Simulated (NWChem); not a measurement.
System: C2H10Ga2O2; SMILES of its parts [GaH2][O]C.C[O][GaH2]

The following NWChem deck was run.

```
start job
memory heap 200 mb stack 900 mb global 1100 mb
geometry units angstroms
  Ga     1.474500    -0.231068     0.051304
  Ga    -1.469530     0.234585    -0.125006
  O      0.191822     1.247042     0.089138
  C      0.399639     2.641419     0.307559
  H      1.290491     2.784928     0.925995
  H      0.533770     3.158593    -0.646593
  H     -0.470077     3.063395     0.820545
  H      2.137725    -0.413992     1.434739
  H      2.235363    -0.270599    -1.290958
  O     -0.194057    -1.248624    -0.056002
  C     -0.420340    -2.656071    -0.000584
  H     -1.385072    -2.851869     0.476522
  H     -0.422136    -3.079582    -1.008801
  H      0.375473    -3.130333     0.581971
  H     -2.313256     0.289757     1.168169
  H     -2.043964     0.406065    -1.547245
end
basis spherical
  * library def2-svp
end
dft
  xc pbe0
  iterations 150
end
driver
  maxiter 120
end
task dft optimize
```

NWChem printed, in part:

```
             Northwest Computational Chemistry Package (NWChem) 7.3.0
             --------------------------------------------------------

 C2  symmetry detected

                             Geometry "geometry" -> ""
                             -------------------------

 Output coordinates in angstroms (scale by  1.889725989 to convert to a.u.)

  No.       Tag          Charge          X              Y              Z
 ---- ---------------- ---------- -------------- -------------- --------------
    1 Ga                  31.0000     0.00041423    -1.49291911    -0.04436686
    2 Ga                  31.0000    -0.00041423     1.49291911    -0.04436686
    3 O                    8.0000     1.26474466     0.00043220     0.00923415
    4 C                    6.0000     2.68471214     0.00048044     0.14662011
    5 H                    1.0000     2.99799342    -0.89194810     0.69625742
    6 H                    1.0000     3.16068282     0.00535613    -0.83790736
    7 H                    1.0000     2.99749795     0.89361108     0.69625762
    8 H                    1.0000     0.00075305    -2.25707509     1.29849783
    9 H                    1.0000     0.00069661    -2.17003426    -1.43132685
   10 O                    8.0000    -1.26474466    -0.00043220     0.00923415
   11 C                    6.0000    -2.68471214    -0.00048044     0.14662011
   12 H                    1.0000    -2.99799342     0.89194810     0.69625742
   13 H                    1.0000    -3.16068282    -0.00535613    -0.83790736
   14 H                    1.0000    -2.99749795    -0.89361108     0.69625762
   15 H                    1.0000    -0.00075305     2.25707509     1.29849783
   16 H                    1.0000    -0.00069661     2.17003426    -1.43132685

 Effective nuclear repulsion energy (a.u.)     810.5736160513

      Symmetry information
      --------------------

 Group name             C2
 Group number              4
 Group order               2
 No. of unique centers     8

                                Z-matrix (autoz)
                                --------

 Units are Angstrom for bonds and degrees for angles

[...]

      ----------------------
      Optimization converged
      ----------------------

  Step       Energy      Delta E   Gmax     Grms     Xrms     Xmax
  ---- ---------------- -------- -------- -------- -------- --------
@    5   -4081.00861027 -1.5D-06  0.00016  0.00004  0.00055  0.00098
                                     ok       ok       ok       ok

                                Z-matrix (autoz)
                                --------

 Units are Angstrom for bonds and degrees for angles

[...]
```

Level: PBE0/def2-SVP. No frequency run checked for a minimum.
